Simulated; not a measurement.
ClH3SSeSi (`S[SiH](Cl)[SeH]`). Charge 0, multiplicity 1.

Z-matrix (Å, degrees):
```
Si
Cl 1 2.049
Se 1 2.263 2 113.6
S 1 2.123 2 104.0 3 -123.2
H 1 1.479 2 107.9 3 115.5
H 3 1.469 1 92.2 2 -69.1
H 4 1.345 1 93.2 2 172.0
```

**Question.** What are the harmonic wavenumbers in cm⁻¹ at PBE0-D4/def2-TZVP (finite differences of forces, unscaled)? (Estimate.)

**Answer.** Computed: 117, 142, 191, 201, 243, 369, 529, 565, 619, 732, 782, 832, 2250, 2443, 2703.

**Question.** Is this a minimum?

**Answer.** Yes, all 15 modes are real.

**Question.** Give the ideal-gas thermochemistry at 298.15 K and 1 bar (rigid rotor, harmonic oscillator; point group C1, symmetry number 1).

**Answer.** Zero-point energy 76.1 kJ/mol; H(298) − E = 96.8 kJ/mol; entropy 359.8 J/(mol·K), of which translation 173.5, rotation 122.2, vibration 64.2; G(298) − E = -10.5 kJ/mol.

Wall times of runs on this molecule (7 atoms): PBE0-D4/def2-TZVP relaxation, 23 s; PBE0-D4/def2-TZVP vibrational analysis, 2 min. They ran on 4 threads of Arm Neoverse V2. The hosts were shared, so the times are rough. The program was a development build.
